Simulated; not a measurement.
All-electron atom: Hs4+ in [Hg] 5f14 6p5.5 6d4 6f0.5 (fractional occupations, a model configuration).

Method: scalar-relativistic Kohn-Sham, SOGGA, spin-polarised, spherical densities, finite nucleus; open shells are filled with parallel spins first (spin-orbit coupling, left out, can overturn this in heavy ions); Fermi nuclear charge, rms radius 5.97 fm (estimated from 0.836 A^(1/3) + 0.57 fm); computed with a radial shooting solver on a logarithmic mesh with Libxc functionals.

Energy parts (hartree):
part                        energy
total                  -42510.0879
kinetic                 54588.4885
electron-nucleus      -111627.1607
Hartree                 15153.2430
exchange-correlation     -624.6587

Orbitals (lengths in bohr, moments of r in powers of bohr; <r^-3> diverges for s and p1/2; r(90%) holds 90 % of the orbital's charge):
orbital  occ.  eigenvalue (hartree)      <r^2>   <1/r>  <r^-3>  r(90%)
1s up       1             -6398.729  0.0001599   170.5       -  0.0199
1s down     1             -6398.727  0.0001599   170.5       -  0.0199
2s up       1             -1280.845   0.002335   40.29       -  0.0696
2s down     1             -1280.840   0.002335   40.29       -  0.0696
2p up       3             -987.5311   0.002341   29.84   97400  0.0717
2p down     3             -987.5253   0.002341   29.84   97400  0.0717
3s up       1             -340.8086    0.01512   14.50       -   0.169
3s down     1             -340.8057    0.01512   14.50       -   0.169
3p up       3             -262.0897    0.01764   11.65   25220   0.185
3p down     3             -262.0868    0.01764   11.65   25220   0.185
3d up       5             -210.4266    0.01498   10.55    2337   0.175
3d down     5             -210.4221    0.01498   10.55    2337   0.175
4s up       1             -96.33326    0.06775   6.351       -   0.350
4s down     1             -96.32779    0.06775   6.351       -   0.350
4p up       3             -70.81470    0.08400   5.267    7197   0.392
4p down     3             -70.80951    0.08400   5.267    7197   0.392
4d up       5             -51.13847    0.09058   4.726   625.5   0.413
4d down     5             -51.13249    0.09057   4.726   625.5   0.413
4f up       7             -32.30302    0.08289   4.376   146.4   0.408
4f down     7             -32.29730    0.08288   4.376   146.4   0.408
5s up       1             -25.17397     0.2656   2.991       -   0.685
5s down     1             -25.16133     0.2656   2.991       -   0.685
5p up       3             -16.77410     0.3520   2.479    1993   0.793
5p down     3             -16.76278     0.3519   2.478    1993   0.793
5d up       5              -9.74903     0.4597   2.105   150.2   0.920
5d down     5              -9.73661     0.4588   2.106   150.3   0.918
6s up       1              -5.58146      1.165   1.321       -    1.44
6s down     1              -5.52118      1.148   1.333       -    1.43
6p up       3              -3.44840      1.803   1.026   365.4    1.81
6p down   2.5              -3.34320      1.768   1.039   378.5    1.79
5f up       7              -3.30974     0.7492   1.630   23.44    1.22
5f down     7              -3.28074     0.7344   1.641   23.74    1.21
6d up       4              -1.76839      3.332  0.7366   17.76    2.50
7s up       0              -1.66747      5.585  0.5715       -    3.15
6d down     0              -1.62896      3.342  0.7405   18.18    2.51
7s down     0              -1.53819      5.712  0.5620       -    3.19
7p up       0              -1.16646      8.970  0.4474   72.51    4.00
6f up     0.5              -0.72054      11.27  0.3897   1.058    4.67

The highest occupied level is 6f up at -19.607 eV. The configuration is held as typed, so some empty levels lie below it. Summed over all electrons, <r^2> = 51.74 bohr^2, which gives a Langevin (diamagnetic) susceptibility term of -41 x 10^-6 cm^3/mol. Spin moment in Bohr magnetons: 5. The electron density at the nucleus is 2.816e+07 e/bohr^3 (large components only). The density falls to 0.001 e/bohr^3 at r = 3.75 bohr. The spin density at the nucleus is -186.7 e/bohr^3 (1s -4.9, 2s -8.0, 3s 4.3, 4s 5.6, 5s 2.2, 6s -185.8).

Time and hardware: the calculation behind this took 0.41 s of wall time on one thread (processor not recorded).
